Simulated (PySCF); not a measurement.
**MO for M along group 3**

PBE0 with double-zeta basis sets in PySCF, for the lowest determinant that a PBE0 search found; no spin–orbit coupling. De refers to high-spin ground-configuration atoms. A positive dipole means M(−)O(+).

| M | basis | state (unpaired electrons) | Re (Å) | ωe (cm⁻¹) | De (eV) | μ (D) |
| --- | --- | --- | --- | --- | --- | --- |
| Y | def2-SVP | doublet (σ ↑) | 1.791 | 904 | 7.14 | -4.60 |
| La | x2c-SVPall | doublet (σ ↑) | 1.833 | 861 | 7.96 | -3.35 |
| Ac | ANO-RCC-VDZP | doublet (σ ↑) | 1.958 | 773 | 6.77 | -5.48 |

The shortest bond is that of YO (1.791 Å), the longest that of AcO (1.958 Å).

The rows differ in basis set, which adds steps of its own.

Down a group the atoms grow and get heavier, so bonds lengthen and wavenumbers fall; this series shows no clear exception.

The metal atom is held in its measured ground configuration; semilocal functionals can put another filling of s and d lower by some tenths of an eV, and De to that atom would be smaller. These are scalar-relativistic numbers at best; spin–orbit coupling would shift them, the dissociation energy most. The state is the lowest single determinant that the PBE0 search found; with open d or f shells the true ground state can be another one.
